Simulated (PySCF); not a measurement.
# Substituent effects on chemical shifts

Parent skeleton `[NH:1]=[CH:2][C:3]#[C:4][CH2:5][NH2:6]`; one hydrogen on atom 1 is replaced by X. Hydrogens on one atom are averaged.

Averaged over atoms made equivalent by symmetry, fast rotation or ring inversion, gas phase, non-relativistic, a single conformation. GIAO PBE0/pcSseg-1 shieldings; geometry: GFN2-xTB; PySCF.

Scale: NH3 for 15N; 13C, 1H against TMS (reference shieldings calculated alike).

Question: Order these by the shift of C4, most shielded first.
A. X = CHO
B. X = tBu
C. X = C2H5
D. X = iPr

Answer: D (101.7 ppm), B (104.9 ppm), C (108.0 ppm), A (111.7 ppm).

Question: Order these by the shift of C3, most shielded first.
A. X = vinyl
B. X = C2H5
C. X = CHO
D. X = COCH3

Answer: B (81.4 ppm), C (84.5 ppm), D (87.7 ppm), A (90.6 ppm).

Experimental scales use liquid or dissolved standards, which lie at an offset from isolated NH3 (liquid NH3: subtract about 20 ppm). Unscaled 15N shifts of sp2 nitrogen come out 20 to 40 ppm too high even then.

Timing: 7 timed runs behind this (PBE0/pcSseg-1 NMR shielding; inputs of 14 to 24 atoms) needed 21 to 53 s of wall time each (median 29 s), on one thread of Arm Neoverse V1. The hosts were shared with other jobs.
